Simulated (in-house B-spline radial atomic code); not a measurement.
## Response and correlation of the dubnium ion Db⁴¹⁺

Closed shell [Kr] 4d10 4f14 5s2 (5p1/2)2. Computed with an all-electron radial atomic-structure program (B-spline basis): Dirac-Hartree-Fock, relativistic RPA (time-dependent Dirac-Hartree-Fock) for the response and second-order many-body perturbation theory for correlation, no-pair Dirac-Coulomb Hamiltonian, finite nucleus.

The shells are closed in jj coupling only; the real ground state mixes other jj configurations.

The configuration is carried over from the isoelectronic series.

| multipole (bohr³, bohr⁵, bohr⁷) | uncoupled | coupled RPA |
| --- | --- | --- |
| dipole | 0.046927 | 0.043359 |
| quadrupole | 0.010217 | 0.010992 |
| octupole | 0.0020835 | ? |

What is the coupled octupole polarisability?

0.0022113 atomic units, +6 % against the uncoupled value.

Which subshells carry the dipole polarisability?

5s1/2 41.3 %, 5p1/2 36.7 %, 4f7/2 10.0 %.

What does the dipole shielding factor come to?

The dipole shielding factor is 0.609, against the exact N/Z = 64/105 = 0.610 of the non-relativistic theorem.

Dipole polarisability at imaginary frequency:

```csv
u (Eh),α(iu) (bohr³)
0,0.04336
5.44,0.03739
13.6,0.02414
27.2,0.01381
40.8,0.009347
54.4,0.0068
81.7,0.004044
109,0.00267
136,0.001899
191,0.001093
272,0.0005977
408,0.0002904
544,0.0001712
817,7.953e-05
1360,2.972e-05
2720,7.597e-06
```

What dispersion coefficients follow for two such ions (the dispersion part alone)?

C6 = (3/π)∫α(iu)²du = 0.02437 hartree·bohr⁶ and C8 = 0.02847 hartree·bohr⁸.

Lowest J = 1 odd-parity excitations:

| energy (eV) | oscillator strength | leading channel | weight |
| --- | --- | --- | --- |
| 278.3 | 1.22 | 5s1/2 → p3/2 | 0.972 |
| 331.09 | 2.82 | 5p1/2 → d3/2 | 0.978 |
| 627.14 | 0.209 | 5p1/2 → s1/2 | 0.999 |
| 726.57 | 0.142 | 4f5/2 → d3/2 | 0.927 |
| 739.62 | 0.613 | 4f7/2 → d5/2 | 0.919 |
| 762.83 | 0.0335 | 4f5/2 → d5/2 | 0.986 |
| 772.56 | 0.206 | 5s1/2 → p1/2 | 0.993 |
| 836.74 | 0.00647 | 5p1/2 → d3/2 | 0.993 |

Second-order correlation energy by the highest angular momentum of the excited pair (hartree): s -0.04875, p -0.3386, d -0.7683, f -1.256, g -1.345, h -0.4747, i -0.2184, k -0.1094.

What is the second-order correlation energy at the partial-wave limit?

The listed waves sum to -4.5585 hartree; extrapolating the increments as (l + 1/2)⁻⁴ gives -4.782 hartree, -2.03 eV per electron.

The calculation behind this needed 14 s on one thread (processor not recorded).
